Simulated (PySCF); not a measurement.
## Correlation energy of At³⁺ (astatine, charge +3)

[Xe] 4f14 5d10 6s2 6p2, high-spin 3P determinant. Calculation: PySCF 2.14, in def2-SVP with the def2 core potential (60 electrons); scalar relativity through the core potential. Frozen: 5s2 5p6 5d10; 4 electrons correlated.

MP2 pair energies summed by pair of shells (mhartree):

```
 pair  energy  share (%)
6s-6p  -15.99       61.1
6s-6s   -7.64       29.2
6p-6p   -2.55        9.7
```

Total MP2 correlation energy: -26.18 mhartree.

Same-spin part -4.39 and opposite-spin part -21.78 mhartree; SCS-MP2 scales them by 1/3 and 6/5 to -27.60 mhartree.

```csv
level,correlation energy (mhartree)
CCSD,-35.23
(T),-0.19
CCSD(T),-35.42
```

Diagnostics: T1 = 0.0045, D1 = 0.0099, largest double amplitude 0.071.

Spin-orbit coupling is strong in this species (close to jj coupling), so the high-spin LS determinant is a model state, not a physical level.

Cost of the coupled-cluster step: 0.08 s of wall time on 1 thread of Neoverse-V2 (shared host), for 4 correlated electrons.

Spin-orbit coupling is strong in this species, so the high-spin LS determinant is a model state.
